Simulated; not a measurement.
Atom: S, net charge 0, triplet state.

Wanted: ionisation energy to the quartet, in eV. Terms: open shells spin-unrestricted; each state is the SCF solution reached for its charge and spin; 6-311+G** with 5d, 6d on Na to Ar; no spin-orbit coupling; non-relativistic.

```csv
species,coefficient,"E at B3LYP/6-311+G**, Eh","E at PBE/def2-TZVPD, Eh"
"charge 1, quartet",+1,-397.74753,-397.55566
"charge 0, triplet",-1,-398.13360,-397.93910
```

Measured values: NIST ASD by pymatgen's periodic table; they hold spin-orbit and core effects.  Value to compare with, the measured value: 10.36 eV. 1 Eh = 27.2114 eV.

**Question.** Compute it at each level from the table, and compare with the measured value.

**Answer.** 
- B3LYP/6-311+G**: the sum of coefficient times E is 0.38607 Eh, or 10.505 eV. Result: 10.51 eV. Its error against the measured value is 0.15 eV.
- PBE/def2-TZVPD: the sum of coefficient times E is 0.38344 Eh, or 10.434 eV. Result: 10.43 eV. Its error against the measured value is 0.07 eV.
